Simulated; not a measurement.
Consider the substitution at a C–F bond: `C=C(F)BC` + HI → `C=C(I)BC` + H–F.

Isolated molecules relaxed with PBE0-D4/def2-TZVP; ΔE leaves out vibrations. CBS: MP2 limit from def2 TZ/QZ plus the TZ coupled-cluster correction, frozen cores. This one scheme is used for every species. def2 core potentials past Kr. For I outer-core shells are correlated without core-valence functions, which leaves a few kJ/mol of doubt a bond. Each species was taken in one conformer, which may not be the lowest.

```
   species  CCSD(T)/def2-TZVPP energy (Eh)
`C=C(F)BC`                      -242.20570
        HI                      -297.73743
`C=C(I)BC`                      -439.61301
       H–F                      -100.34454
```

Q: Work out ΔE.

A: ΔE = (-439.61301) + (-100.34454) − (-242.20570) − (-297.73743) = -0.01442 Eh = -37.9 kJ/mol. CCSD(T)/CBS gives -46.9 kJ/mol.

Largest T1 diagnostic among the species: 0.012.

The D4 term adds −12.5 kJ/mol with B3LYP and −6.6 kJ/mol with PBE0; it sums over pairs of atoms, weighted by their polarisabilities, and B3LYP, whose exchange is more repulsive, gets the larger term. In def2-TZVPP, CCSD(T) changes the Hartree–Fock value by −31.7 kJ/mol (the triples alone add −5.5 kJ/mol) and MP2 changes it by −51.3 kJ/mol.

B3LYP here is the variant with VWN-RPA as its local correlation; programs differ in this.

Wall-clock times of runs on species here (2 to 11 atoms): PBE0-D4/def2-TZVPP single point (4 runs), 0.15 to 2.7 s each; CCSD(T)/def2-TZVPP single point (4 runs), 0.25 s to 2.4 min each. They ran on 2 to 4 threads of Intel Xeon 6975P-C or Intel Xeon at 2.6 GHz (where recorded). Some hosts were shared with other jobs. The program was a development build.
